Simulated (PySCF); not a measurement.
C5H11NO.
Bonds: C1–N2, N2–C3, C3–C4, C4–O5, O5–C6, C6–C7, N2–C7. Hydrogens: H8, H9, H10 on C1; H11, H12 on C3; H13, H14 on C4; H15, H16 on C6; H17, H18 on C7.

Structure optimised with GFN2-xTB, isolated species.

Entries marked ? are missing. Bonds in one row agree within 0.01 Å.

```json
{"coordinate": "C1–N2", "value": "?"}
{"coordinate": "N2–C3, N2–C7", "value": "?"}
{"coordinate": "C3–C4, C6–C7", "value": "?"}
{"coordinate": "C4–O5, O5–C6", "value": "?"}
{"coordinate": "C1–H8", "value": "1.101 Å"}
{"coordinate": "C1–H9, C1–H10", "value": "1.089 Å"}
{"coordinate": "C3–H11, C7–H17", "value": "1.092 Å"}
{"coordinate": "C3–H12, C7–H18", "value": "1.105 Å"}
{"coordinate": "C4–H13, C6–H16", "value": "1.101 Å"}
{"coordinate": "C4–H14, C6–H15", "value": "1.091 Å"}
{"coordinate": "C1–N2–C3", "value": "?"}
{"coordinate": "C3–N2–C7", "value": "109.3°"}
{"coordinate": "N2–C3–C4", "value": "?"}
{"coordinate": "C3–C4–O5", "value": "?"}
{"coordinate": "C4–O5–C6", "value": "110.3°"}
```

Problem. Estimate the withheld lengths and angles.

Solution. 
- C1–N2 = 1.446 Å, drawn single (N-methyl carbon to tertiary amine nitrogen); 0.02 Å below the sum of covalent radii, 1.47 Å.
- N2–C3, N2–C7 = 1.453 Å, drawn single (tertiary amine nitrogen to sp3 carbon bound to nitrogen); 0.02 Å below the sum of covalent radii, 1.47 Å.
- C3–C4, C6–C7 = 1.528 Å, drawn single (sp3 carbon bound to nitrogen to sp3 carbon bound to oxygen); 0.01 Å above the sum of covalent radii, 1.52 Å.
- C4–O5, O5–C6 = 1.408 Å, drawn single (sp3 carbon bound to oxygen to cyclic ether oxygen); 0.01 Å below the sum of covalent radii, 1.42 Å.
- C1–N2–C3 = 112.0°, at the tertiary amine nitrogen; the outer atoms are 2.403 Å apart.
- N2–C3–C4 = 109.1°, at the sp3 carbon bound to nitrogen, inside a 6-membered ring; the outer atoms are 2.428 Å apart.
- C3–C4–O5 = 111.4°, at the sp3 carbon bound to oxygen, inside a 6-membered ring; the outer atoms are 2.427 Å apart.

Radii are Cordero's, carbon taken as 0.76, 0.73 or 0.69 Å for four, three, and two or fewer neighbours.

Not checked by GFN2-xTB frequencies. The numbers are those of one conformer (C1–N2–C3–C4 177°, N2–C3–C4–O5 59°, C3–C4–O5–C6 -58°, C4–O5–C6–C7 58°).

All values are computed, not measured.

The B3LYP/pcJ-1 indirect spin-spin coupling run behind this (18 atoms in its input) took 84 s on one thread (processor not recorded).
